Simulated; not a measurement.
Reactions of CH7FOSi2 (`FCO[SiH2][SiH3]`).

Computed with an electronic-structure code on PBE0-D4/def2-TZVP structures; ΔE is electronic, products minus reactants. CBS: MP2 limit from def2 TZ/QZ plus the TZ coupled-cluster correction, frozen cores. This one scheme is used for every species. Functionals use def2-TZVPP. B3LYP here is the variant with VWN-RPA as its local correlation; programs differ in this. Elements past krypton have def2 core potentials. For Cd, Ge, Hf, In, Sb, Se outer-core shells are correlated without core-valence functions, which leaves a few kJ/mol of doubt a bond. Scalar relativity is left out up to krypton. One conformer a species, not always the lowest.

| reaction | HF/CBS(def2) (kcal/mol) | B3LYP-D4 (kcal/mol) | ωB97M-V (kcal/mol) | CCSD(T)/CBS(def2) (kcal/mol) |
| --- | --- | --- | --- | --- |
| `FCO[SiH2][SiH3]` + GeH₄ → `[SiH3][SiH2][GeH3]` + `OCF` | 17.3 | 12.7 | 12.9 | 11.8 |
| `FCO[SiH2][SiH3]` + `CCl` → `[SiH3][SiH2]CCl` + `OCF` | 24.7 | 21.1 | 20.4 | 20.3 |
| `FCO[SiH2][SiH3]` + `F[CH](F)[InH2]` → `[SiH3][SiH2][InH2]` + `FCOC(F)F` | 1.9 | 4.0 | 2.5 | 2.5 |
| `FCO[SiH2][SiH3]` + `NCS` → `NCSCF` + `O[SiH2][SiH3]` | -0.1 | -2.8 | -3.1 | -3.8 |
| `FCO[SiH2][SiH3]` + `B[SeH]` → `B[Se][SiH2][SiH3]` + `OCF` | 7.7 | 4.5 | 4.3 | 3.1 |
| `FCO[SiH2][SiH3]` + CH₃SH → `CS[SiH2][SiH3]` + `OCF` | 8.2 | 4.6 | 4.5 | 3.9 |
| `FCO[SiH2][SiH3]` + `[NH2][Cd][OH]` → `[NH2][Cd][O][SiH3]` + `FCO[SiH3]` | -36.7 | -26.6 | -28.1 | -27.2 |
| `FCO[SiH2][SiH3]` + `N[BH][SbH2]` → `N[B]([SiH3])[SbH2]` + `FCO[SiH3]` | 1.8 | 1.7 | 1.7 | 1.0 |
| `FCO[SiH2][SiH3]` + `[CH3][Al]([OH])[SiH3]` → `[CH3][Al]([SiH3])[O][SiH3]` + `FCO[SiH3]` | -35.8 | -27.1 | -27.4 | -27.2 |
| `FCO[SiH2][SiH3]` + `[OH][Hf]([Cl])([Cl])[Cl]` → `[SiH3][O][Hf]([Cl])([Cl])[Cl]` + `FCO[SiH3]` | -35.3 | -27.5 | -27.6 | -28.0 |

Largest T1 diagnostic: 0.016, for `[NH2][Cd][OH]`.

Wall-clock times of runs on species here (5 to 14 atoms): PBE0-D4/def2-TZVPP single point (25 runs), 0.35 to 6 s each on 2 to 4 threads, plus one NVIDIA H100 GPU for one of the runs; CCSD(T)/def2-TZVPP single point (25 runs), 1.4 s to 8.2 min each on 2 to 4 threads, plus one NVIDIA H100 GPU for 3 of the runs. They ran on various AMD EPYC, Arm Neoverse and Intel Xeon processors (where recorded). Some hosts and some GPUs were shared, so the times are rough. The program was a development build.
